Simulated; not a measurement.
Results of a calculation; reference values are marked as such.
Q: The mean radii <r> (bohr) of the occupied orbitals of an atom or ion are listed with their occupations. Level of theory: Dirac Kohn-Sham, PBEsol, spin-unpolarised, spherical densities, finite nucleus; Fermi nuclear charge, rms radius of each element as measured or else 0.836 A^(1/3) + 0.57 fm (a radial shooting solver on a logarithmic mesh with Libxc functionals).

| orbital | occ. | <r> |
|---|---|---|
| 1s1/2 | 2 | 0.01035 |
| 2s1/2 | 2 | 0.04246 |
| 2p1/2 | 2 | 0.03320 |
| 2p3/2 | 4 | 0.04605 |
| 3s1/2 | 2 | 0.1121 |
| 3p1/2 | 2 | 0.1039 |
| 3p3/2 | 4 | 0.1268 |
| 3d3/2 | 4 | 0.1082 |
| 3d5/2 | 6 | 0.1145 |
| 4s1/2 | 2 | 0.2408 |
| 4p1/2 | 2 | 0.2364 |
| 4p3/2 | 4 | 0.2787 |
| 4d3/2 | 4 | 0.2704 |
| 4d5/2 | 6 | 0.2818 |
| 4f5/2 | 6 | 0.2615 |
| 4f7/2 | 8 | 0.2669 |
| 5s1/2 | 2 | 0.4793 |
| 5p1/2 | 2 | 0.4883 |
| 5p3/2 | 4 | 0.5731 |
| 5d3/2 | 4 | 0.6108 |
| 5d5/2 | 6 | 0.6372 |
| 6s1/2 | 2 | 1.004 |
| 6p1/2 | 2 | 1.084 |
| 5f5/2 | 6 | 0.7689 |
| 5f7/2 | 8 | 0.7888 |
| 6p3/2 | 4 | 1.338 |
| 6d3/2 | 4 | 1.967 |
| 6d5/2 | 5 | 2.195 |

Name the element and its charge. Open shells, if any, fill j = l - 1/2 first.

A: Z = 109, meitnerium, charge 0: Mt in [Rn] 5f14 6d9. The 1s radius gives Z: for a bare nucleus <r> = (2 gamma + 1)/(2Z) with gamma = sqrt(1 - (Z/c)^2), 0.01015 bohr for Z = 109, and screening makes it slightly larger (0.01035 here). The occupations add up to 109, and the charge is Z minus that.

Run time: the calculation behind this needed 0.11 s of wall time on one thread (processor not recorded).
